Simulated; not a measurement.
Reactions of CH8OSi2 (`OC[SiH2][SiH3]`).

Gas-phase electronic energies from the program, PBE0-D4/def2-TZVP geometries. CCSD(T)/CBS adds triple-zeta CCSD(T) − MP2 to the extrapolated MP2 energy (def2 sets, frozen cores). This one scheme is used for every species. Functionals use def2-TZVPP. Triplets are unrestricted, without spin–orbit coupling. For Ge outer-core shells are correlated without core-valence functions, which leaves a few kJ/mol of doubt a bond. Scalar relativity is left out up to krypton. Each species was taken in one conformer, which may not be the lowest.

```
                                                               reaction  CCSD(T)/CBS(def2) (eV)
                        `OC[SiH2][SiH3]` + H–F → `FC[SiH2][SiH3]` + H₂O                       ?
                                    `OC[SiH2][SiH3]` → `CO[SiH2][SiH3]`                   -1.06
                  `OC[SiH2][SiH3]` + `BC=C` → `B[SiH2][SiH3]` + `C=CCO`                       ?
                 `OC[SiH2][SiH3]` → `[CH2]` (triplet) + `O[SiH2][SiH3]`                    2.91
                          `OC[SiH2][SiH3]` + `NBF` → `OCNBF` + disilane                    0.26
            `OC[SiH2][SiH3]` + `CC(C)BO` → `OC[SiH2][SiH2]O` + `BC(C)C`                    0.71
`OC[SiH2][SiH3]` + `[F][AlH][GeH3]` → `OC[SiH2]F` + `[SiH3][AlH][GeH3]`                       ?
                  `OC[SiH2][SiH3]` + silanol → `OC[SiH2]O[SiH3]` + SiH₄                   -1.21
                   `OC[SiH2][SiH3]` + CH₃NH₂ → `CN[SiH2][SiH3]` + CH₃OH                   -0.62
```

Q: Fill in the missing values. (Estimate.)

A: the program gave: `OC[SiH2][SiH3]` + H–F → `FC[SiH2][SiH3]` + H₂O: -0.01 eV; `OC[SiH2][SiH3]` + `BC=C` → `B[SiH2][SiH3]` + `C=CCO`: +0.39 eV; `OC[SiH2][SiH3]` + `[F][AlH][GeH3]` → `OC[SiH2]F` + `[SiH3][AlH][GeH3]`: +0.51 eV.

Largest T1 diagnostic: 0.014, for `B[SiH2][SiH3]`.

Wall-clock times of runs on species here (2 to 14 atoms): PBE0-D4/def2-TZVPP single point (25 runs), 0.15 to 13 s each on 2 to 4 threads; PBE0-D4/def2-TZVP relaxation (25 runs), 0.76 s to 1.7 min each on 2 to 4 threads; CCSD(T)/def2-TZVPP single point (25 runs), 0.25 s to 6.8 min each on 2 to 4 threads, plus one NVIDIA H100 GPU for 2 of the runs; PBE0-D4/def2-TZVP vibrational analysis (21 runs), 0.8 s to 7.1 min each on 2 to 4 threads. They ran on various AMD EPYC, Arm Neoverse and Intel Xeon processors (where recorded). Some hosts and some GPUs were shared with other jobs. The program was a development build.
